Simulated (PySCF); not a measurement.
## Finite-field polarisability of In⁻ (indium, charge -1)

[Kr] 4d10 5s2 5p2, high-spin 3P determinant. Calculation: PySCF 2.14, in aug-cc-pVDZ-PP with ECP28MDF; a scalar-relativistic core potential. Frozen: 4s2 4p6 4d10. Energy changes in a uniform field (μhartree):

| axis | F (au) | HF | MP2 | CCSD | CCSD(T) |
| --- | --- | --- | --- | --- | --- |
| x | 0.0012 | -93.846 | -88.081 | -89.089 | -89.052 |
| x | 0.0024 | -375.276 | -352.267 | -356.263 | -356.113 |
| y | 0.00074 | -101.390 | -94.373 | -96.728 | -96.709 |
| y | 0.00148 | -406.832 | -377.709 | -387.255 | -387.074 |
| z | 0.00074 | -101.390 | -94.373 | -96.728 | -96.709 |
| z | 0.00148 | -406.832 | -377.709 | -387.255 | -387.074 |

Q: Derive α along x at CCSD(T) from the two fields.

A: With ΔE = −αF²/2 − γF⁴/24, α = −(16 ΔE(F) − ΔE(2F))/(6F²) = 123.7 bohr³.

Q: And the mean polarisability at each level?

A: HF 290.1, MP2 270.5, CCSD 276.7, CCSD(T) 276.7 bohr³.

The polarisability of an anion needs two sets of diffuse s and p functions; this basis lacks them, so these values show the method and not the converged property.

A double-zeta set is small for polarisabilities.
